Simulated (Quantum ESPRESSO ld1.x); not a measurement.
Input file for ld1.x (Quantum ESPRESSO 7.5):

```
 &input
    atom='Bk',
    iswitch=1,
    rel=2,
    dft='OLYP',
    config='[Rn] 5f8',
    rel_dist='average',
    verbosity='high',
    lsmall=.true.,
    prefix='ld1',
    max_out_wfc=37,
    file_charge='ld1.rho',
 /
```

Command: `OMP_NUM_THREADS=1 ld1.x < ld1.in > ld1.out`

Output (excerpt):

```
     Program LD1 v.7.5 starts

     Message from routine set_dft_from_name:
     OPTX untested! please test
     Message from routine set_dft_from_name:
     OPTX untested! please test
     --------------------------- All-electron run ----------------------------

     dirac relativistic calculation

     atomic number is 97.00
     dft =OLYP   lsd =0 sic =0 latt =0  beta=0.20 tr2=1.0E-14
     Exchange-correlation= OLYP
                           (   0   3   6   3   0   0   0)
     mesh =2149 r(mesh) = 100.41273 a.u. xmin = -8.00 dx = 0.00800
     1 Ry =  13.60569312 eV, c = 137.03599908

     n l j   nl                  e(Ry)          e(Ha)          e(eV)
     Spin orbit split results
     1 0 0.5 1S 1( 2.00)   -9703.833100509   -4851.916550254-132027.3752823
     2 0 0.5 2S 1( 2.00)   -1851.982169358    -925.991084679 -25197.5010655
     2 1 0.5 2P 1( 2.00)   -1788.030055824    -894.015027912 -24327.3882342
     2 1 1.5 2P 1( 4.00)   -1420.455848086    -710.227924043 -19326.2863638
     3 0 0.5 3S 1( 2.00)    -477.012222365    -238.506111183  -6490.0819134
     3 1 0.5 3P 1( 2.00)    -448.119569889    -224.059784945  -6096.9773503
     3 1 1.5 3P 1( 4.00)    -362.208346349    -181.104173175  -4928.0956070
     4 0 0.5 4S 1( 2.00)    -126.806564866     -63.403282433  -1725.2912076
     4 1 0.5 4P 1( 2.00)    -113.623688417     -56.811844208  -1545.9290361
     4 1 1.5 4P 1( 4.00)     -90.605632316     -45.302816158  -1232.7524285
     3 2 1.5 3D 1( 4.00)    -317.815068120    -158.907534060  -4324.0942867
     3 2 2.5 3D 1( 6.00)    -300.941551748    -150.470775874  -4094.5184010
     5 0 0.5 5S 1( 2.00)     -30.416822904     -15.208411452   -413.8419582
     5 1 0.5 5P 1( 2.00)     -25.099290388     -12.549645194   -341.4932426
     5 1 1.5 5P 1( 4.00)     -19.292039254      -9.646019627   -262.4815658
     4 2 1.5 4D 1( 4.00)     -70.039807029     -35.019903514   -952.9401208
     4 2 2.5 4D 1( 6.00)     -65.889812885     -32.944906442   -896.4765740
     6 0 0.5 6S 1( 2.00)      -6.045555564      -3.022777782    -82.2539738
     5 2 1.5 5D 1( 4.00)     -11.572901955      -5.786450977   -157.4573525
     5 2 2.5 5D 1( 6.00)     -10.706561494      -5.353280747   -145.6701901
     4 3 2.5 4F 1( 6.00)     -38.773667845     -19.386833922   -527.5426260
     4 3 3.5 4F 1( 8.00)     -37.642914839     -18.821457419   -512.1579475
     6 1 0.5 6P 1( 2.00)      -4.454499015      -2.227249508    -60.6065466
     6 1 1.5 6P 1( 4.00)      -3.486243198      -1.743121599    -47.4327551
     5 3 2.5 5F 1( 3.43)      -2.402274621      -1.201137310    -32.6846113
     5 3 3.5 5F 1( 4.57)      -2.285029107      -1.142514553    -31.0894048
     Averaged results
     1 0     1S 1( 2.00)   -9703.833100509   -4851.916550254-132027.3752823
     2 0     2S 1( 2.00)   -1851.982169358    -925.991084679 -25197.5010655
     2 1     2P 1( 6.00)   -1542.980583999    -771.490292000 -20993.3203206
     3 0     3S 1( 2.00)    -477.012222365    -238.506111183  -6490.0819134
     3 1     3P 1( 6.00)    -390.845420863    -195.422710431  -5317.7228548
     4 0     4S 1( 2.00)    -126.806564866     -63.403282433  -1725.2912076
     4 1     4P 1( 6.00)     -98.278317683     -49.139158841  -1337.1446310
     3 2     3D 1(10.00)    -307.690958297    -153.845479148  -4186.3487553
     5 0     5S 1( 2.00)     -30.416822904     -15.208411452   -413.8419582
     5 1     5P 1( 6.00)     -21.227789632     -10.613894816   -288.8187914
     4 2     4D 1(10.00)     -67.549810542     -33.774905271   -919.0619928
     6 0     6S 1( 2.00)      -6.045555564      -3.022777782    -82.2539738
     5 2     5D 1(10.00)     -11.053097678      -5.526548839   -150.3850551
     4 3     4F 1(14.00)     -38.127523270     -19.063761635   -518.7513812
     6 1     6P 1( 6.00)      -3.808995137      -1.904497569    -51.8240189
     5 3     5F 1( 8.00)      -2.335277184      -1.167638592    -31.7730647

     final scf error:  5.0E-15 reached in  33 iterations

     Etot =  -64475.341175 Ry,  -32237.670588 Ha, -877231.706032 eV

     Ekin =   81766.994887 Ry,   40883.497443 Ha, 1112496.640017 eV
     Encl = -168834.489869 Ry,  -84417.244935 Ha,-2297110.257740 eV
     Eh   =   23669.637066 Ry,   11834.818533 Ha,  322041.818254 eV
     Exc  =   -1077.483259 Ry,    -538.741629 Ha,  -14659.906563 eV

     normalization and overlap integrals

     s(1S/1S) =  1.000000  <r> =   0.0126  <r2> =    0.0002  r(max) =   0.0074
     LC norm =  0.85512932 + SC norm =  0.14487068 =  1.00000000
     s(2S/2S) =  1.000000  <r> =   0.0519  <r2> =    0.0033  r(max) =   0.0446
     LC norm =  0.96549762 + SC norm =  0.03450238 =  1.00000000
     s(2P/2P) =  1.000000  <r> =   0.0418  <r2> =    0.0022  r(max) =   0.0321
     LC norm =  0.96539020 + SC norm =  0.03460980 =  1.00000000
     s(2P/2P) =  1.000000  <r> =   0.0527  <r2> =    0.0034  r(max) =   0.0411
     LC norm =  0.97143273 + SC norm =  0.02856727 =  1.00000000
     s(3S/3S) =  1.000000  <r> =   0.1356  <r2> =    0.0212  r(max) =   0.1261
     LC norm =  0.98807087 + SC norm =  0.01192913 =  1.00000000
     s(3P/3P) =  1.000000  <r> =   0.1270  <r2> =    0.0190  r(max) =   0.1164
     LC norm =  0.98812130 + SC norm =  0.01187870 =  1.00000000
     s(3P/3P) =  1.000000  <r> =   0.1466  <r2> =    0.0250  r(max) =   0.1355
     LC norm =  0.98990799 + SC norm =  0.01009201 =  1.00000000
     s(4S/4S) =  1.000000  <r> =   0.2932  <r2> =    0.0973  r(max) =   0.2806
     LC norm =  0.99557759 + SC norm =  0.00442241 =  1.00000000
     s(4P/4P) =  1.000000  <r> =   0.2908  <r2> =    0.0964  r(max) =   0.2762
     LC norm =  0.99568424 + SC norm =  0.00431576 =  1.00000000
     s(4P/4P) =  1.000000  <r> =   0.3287  <r2> =    0.1227  r(max) =   0.3114
     LC norm =  0.99637349 + SC norm =  0.00362651 =  1.00000000
     s(3D/3D) =  1.000000  <r> =   0.1260  <r2> =    0.0186  r(max) =   0.1041
     LC norm =  0.99000772 + SC norm =  0.00999228 =  1.00000000
     s(3D/3D) =  1.000000  <r> =   0.1317  <r2> =    0.0202  r(max) =   0.1092
     LC norm =  0.99043743 + SC norm =  0.00956257 =  1.00000000
     s(5S/5S) =  1.000000  <r> =   0.6008  <r2> =    0.4037  r(max) =   0.5765
     LC norm =  0.99850006 + SC norm =  0.00149994 =  1.00000000
     s(5P/5P) =  1.000000  <r> =   0.6211  <r2> =    0.4334  r(max) =   0.5858
     LC norm =  0.99860284 + SC norm =  0.00139716 =  1.00000000
     s(5P/5P) =  1.000000  <r> =   0.7012  <r2> =    0.5520  r(max) =   0.6605
     LC norm =  0.99885491 + SC norm =  0.00114509 =  1.00000000
     s(4D/4D) =  1.000000  <r> =   0.3232  <r2> =    0.1203  r(max) =   0.2992
     LC norm =  0.99658545 + SC norm =  0.00341455 =  1.00000000
     s(4D/4D) =  1.000000  <r> =   0.3342  <r2> =    0.1284  r(max) =   0.3089
     LC norm =  0.99674654 + SC norm =  0.00325346 =  1.00000000
     s(6S/6S) =  1.000000  <r> =   1.3124  <r2> =    1.9220  r(max) =   1.2036
     LC norm =  0.99962888 + SC norm =  0.00037112 =  1.00000000
     s(5D/5D) =  1.000000  <r> =   0.7719  <r2> =    0.6767  r(max) =   0.7042
     LC norm =  0.99906264 + SC norm =  0.00093736 =  1.00000000
     s(5D/5D) =  1.000000  <r> =   0.7995  <r2> =    0.7260  r(max) =   0.7271
     LC norm =  0.99911806 + SC norm =  0.00088194 =  1.00000000
     s(4F/4F) =  1.000000  <r> =   0.3186  <r2> =    0.1183  r(max) =   0.2591
     LC norm =  0.99708679 + SC norm =  0.00291321 =  1.00000000
     s(4F/4F) =  1.000000  <r> =   0.3239  <r2> =    0.1221  r(max) =   0.2632
     LC norm =  0.99715304 + SC norm =  0.00284696 =  1.00000000
     s(6P/6P) =  1.000000  <r> =   1.4519  <r2> =    2.3642  r(max) =   1.3038
     LC norm =  0.99969908 + SC norm =  0.00030092 =  1.00000000
     s(6P/6P) =  1.000000  <r> =   1.6846  <r2> =    3.1848  r(max) =   1.5057
     LC norm =  0.99977652 + SC norm =  0.00022348 =  1.00000000
     s(5F/5F) =  1.000000  <r> =   1.1414  <r2> =    1.5737  r(max) =   0.8810
     LC norm =  0.99953870 + SC norm =  0.00046130 =  1.00000000
     s(5F/5F) =  1.000000  <r> =   1.1731  <r2> =    1.6669  r(max) =   0.8952
     LC norm =  0.99955994 + SC norm =  0.00044006 =  1.00000000

     LC charge = 93.14177381 + SC charge =  0.85822620 = 94.00000000

     ------------------------ End of All-electron run ------------------------
```

Run on one thread of a shared host, so times are rough (Intel(R) Xeon(R) Processor @ 2.60GHz): 0.79 s of CPU time, 2.1 s wall, 33 iterations on 2149 mesh points.
